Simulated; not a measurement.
Born–Oppenheimer molecular dynamics of BH₃O₂SSi (8 atoms, charge 0, multiplicity 1). It starts from a relaxed structure.

Method: RKS PBE-D4/STO-3G.

```json
{"ensemble": "NVT, Langevin thermostat", "time step": "0.5 fs", "steps asked": "600", "set temperature": "700 K", "friction": "0.02 /fs", "seed": "540831"}
```

Frames 5 fs apart, positions in Å, forces in eV/Å.

Velocities at 180 fs (Å/ps):

```
S 2.90 -7.16 -1.42
B -5.85 -20.56 -8.78
O 1.24 -1.27 1.27
Si -1.56 4.41 -6.34
O -7.00 -5.31 7.82
H 32.46 -9.60 -35.83
H -12.60 -20.67 10.10
H -16.91 17.28 30.63
```

```xyz
8
Properties=species:S:1:pos:R:3:forces:R:3 time_fs=180 energy_less_start_eV=0.343 T=825
S -0.282 1.647 0.946 -0.66 1.25 -0.95
B -0.180 0.012 0.321 0.35 0.32 -1.59
O -0.026 -0.284 -1.090 -0.49 0.14 -0.33
Si 0.009 -1.967 -0.563 -0.36 -1.01 -0.43
O -0.150 -1.184 1.004 -0.48 -1.57 1.61
H -0.672 2.097 -0.347 0.53 -0.15 1.32
H 1.341 -2.532 -0.625 0.31 -0.30 -0.24
H -0.991 -3.038 -1.061 0.81 1.33 0.61
8
Properties=species:S:1:pos:R:3:forces:R:3 time_fs=185 energy_less_start_eV=0.393 T=833
S -0.275 1.603 0.938 -0.38 0.09 -1.15
B -0.206 -0.065 0.275 0.05 2.51 2.26
O -0.020 -0.299 -1.088 -0.07 -0.06 -1.87
Si 0.008 -1.954 -0.592 1.95 -0.61 2.24
O -0.203 -1.227 1.058 -0.09 -1.02 -1.07
H -0.471 2.064 -0.371 0.22 0.11 0.92
H 1.304 -2.651 -0.575 -0.15 0.12 -0.49
H -1.017 -2.837 -0.908 -1.54 -1.14 -0.83
8
Properties=species:S:1:pos:R:3:forces:R:3 time_fs=190 energy_less_start_eV=0.484 T=628
S -0.276 1.568 0.931 -0.25 -0.16 0.93
B -0.231 -0.088 0.273 -0.05 1.32 2.55
O -0.007 -0.313 -1.101 0.16 0.31 -1.06
Si 0.025 -1.945 -0.597 -1.76 -3.28 1.92
O -0.276 -1.287 1.099 0.46 0.59 -2.88
H -0.256 2.120 -0.291 0.06 0.46 -0.79
H 1.258 -2.735 -0.599 0.07 0.11 -0.46
H -1.220 -2.780 -0.921 1.31 0.66 -0.20
8
Properties=species:S:1:pos:R:3:forces:R:3 time_fs=195 energy_less_start_eV=0.555 T=841
S -0.277 1.540 0.927 -0.09 1.40 -0.23
B -0.253 -0.101 0.317 0.07 -0.18 0.55
O 0.004 -0.307 -1.110 0.23 -0.10 0.91
Si 0.042 -1.952 -0.580 -2.53 -1.86 1.41
O -0.358 -1.342 1.108 1.00 1.35 -2.90
H -0.075 2.106 -0.345 -0.16 -0.42 0.92
H 1.163 -2.845 -0.662 0.77 -0.17 -0.27
H -1.226 -2.651 -0.927 0.72 -0.03 -0.40
8
Properties=species:S:1:pos:R:3:forces:R:3 time_fs=200 energy_less_start_eV=0.664 T=647
S -0.288 1.522 0.922 -0.41 1.29 1.84
B -0.255 -0.117 0.376 0.17 -0.83 -1.92
O 0.021 -0.295 -1.110 0.28 -0.99 2.89
Si 0.048 -1.981 -0.547 -0.33 -0.11 -0.19
O -0.429 -1.378 1.081 1.08 1.00 -1.53
H 0.099 1.960 -0.287 0.16 0.42 -0.76
H 1.172 -2.902 -0.795 0.05 0.35 0.31
H -1.141 -2.530 -1.066 -0.99 -1.13 -0.65
8
Properties=species:S:1:pos:R:3:forces:R:3 time_fs=205 energy_less_start_eV=0.679 T=585
S -0.294 1.515 0.920 0.28 1.55 0.30
B -0.278 -0.135 0.381 0.32 -0.06 -2.18
O 0.047 -0.303 -1.077 0.10 -1.30 2.66
Si 0.046 -2.006 -0.527 -2.62 -0.99 -2.93
O -0.485 -1.396 1.039 0.67 0.45 -0.19
H 0.308 1.896 -0.288 -0.54 -0.01 0.78
H 1.230 -2.811 -0.848 0.14 0.06 0.56
H -1.194 -2.637 -1.246 1.64 0.31 0.99
8
Properties=species:S:1:pos:R:3:forces:R:3 time_fs=210 energy_less_start_eV=0.413 T=655
S -0.289 1.519 0.908 0.21 0.73 0.42
B -0.296 -0.147 0.322 -0.06 1.21 0.43
O 0.057 -0.328 -1.030 0.28 -1.19 -0.08
Si 0.035 -2.031 -0.530 0.25 0.47 -0.91
O -0.527 -1.390 1.011 0.35 0.09 -0.13
H 0.486 1.886 -0.184 -0.48 0.08 0.38
H 1.320 -2.642 -0.777 0.44 -0.36 0.45
H -0.958 -2.709 -1.263 -1.00 -1.03 -0.57
8
Properties=species:S:1:pos:R:3:forces:R:3 time_fs=215 energy_less_start_eV=0.364 T=651
S -0.286 1.532 0.897 -0.92 0.38 1.76
B -0.332 -0.126 0.290 0.13 0.64 1.34
O 0.079 -0.368 -1.001 0.26 -0.15 -1.86
Si 0.032 -2.044 -0.548 -0.11 -1.15 -0.91
O -0.553 -1.369 1.000 -0.01 -0.07 -0.46
H 0.537 1.946 -0.070 0.49 0.29 -0.94
H 1.418 -2.529 -0.640 -0.26 -0.30 0.36
H -0.871 -2.886 -1.409 0.43 0.37 0.71
8
Properties=species:S:1:pos:R:3:forces:R:3 time_fs=220 energy_less_start_eV=0.484 T=456
S -0.290 1.549 0.900 0.78 1.85 -0.12
B -0.353 -0.087 0.287 0.68 -1.60 0.18
O 0.111 -0.405 -1.000 -0.12 1.08 -1.49
Si 0.042 -2.064 -0.576 0.49 -1.20 0.88
O -0.584 -1.355 0.995 -0.02 0.27 -1.21
H 0.610 2.071 -0.101 -1.31 -0.91 1.05
H 1.474 -2.504 -0.461 -0.91 -0.19 0.02
H -0.751 -3.022 -1.441 0.39 0.69 0.69
8
Properties=species:S:1:pos:R:3:forces:R:3 time_fs=225 energy_less_start_eV=0.490 T=610
S -0.294 1.577 0.907 -1.64 -0.09 2.44
B -0.347 -0.069 0.285 0.88 -2.05 -0.49
O 0.151 -0.418 -1.016 -0.08 1.12 -0.82
Si 0.057 -2.089 -0.592 -0.51 1.91 3.11
O -0.619 -1.328 0.972 0.04 0.20 -1.47
H 0.466 2.077 -0.029 1.18 0.59 -1.82
H 1.316 -2.623 -0.241 1.20 -0.68 0.07
H -0.659 -3.000 -1.373 -1.08 -1.00 -1.02
8
Properties=species:S:1:pos:R:3:forces:R:3 time_fs=230 energy_less_start_eV=0.411 T=672
S -0.298 1.602 0.932 0.66 -0.07 -1.47
B -0.324 -0.087 0.267 0.77 0.68 -0.35
O 0.188 -0.415 -1.044 0.30 0.22 -0.48
Si 0.069 -2.109 -0.580 0.03 -0.78 1.95
O -0.647 -1.284 0.922 -0.12 -1.20 -0.61
H 0.433 2.115 -0.194 -0.93 -0.63 1.29
H 1.302 -2.894 -0.056 -1.17 1.00 -0.88
H -0.757 -3.047 -1.436 0.45 0.79 0.55
8
Properties=species:S:1:pos:R:3:forces:R:3 time_fs=235 energy_less_start_eV=0.404 T=622
S -0.294 1.622 0.953 -0.66 -2.36 0.35
B -0.286 -0.112 0.248 0.41 2.65 0.02
O 0.214 -0.395 -1.073 0.60 -1.12 0.05
Si 0.079 -2.142 -0.546 -1.71 1.78 0.26
O -0.670 -1.283 0.862 -0.22 -1.70 0.44
H 0.240 2.044 -0.184 0.61 0.77 -1.18
H 1.107 -3.012 -0.071 1.08 -0.16 0.12
H -0.799 -2.975 -1.370 -0.10 0.15 -0.06
```

Of the whole run (300 fs, mean temperature of the second half 590 K): The mean temperature of the second half is 16 % below the set value. A run of 0.3 ps of so small a system gives no equilibrium averages. Limits of this set-up: minimal basis.

The run took 4.7 min on 1 thread of AMD EPYC 9R45 96-Core Processor (Zen 5) (shared host), peak memory 0.093 GiB.
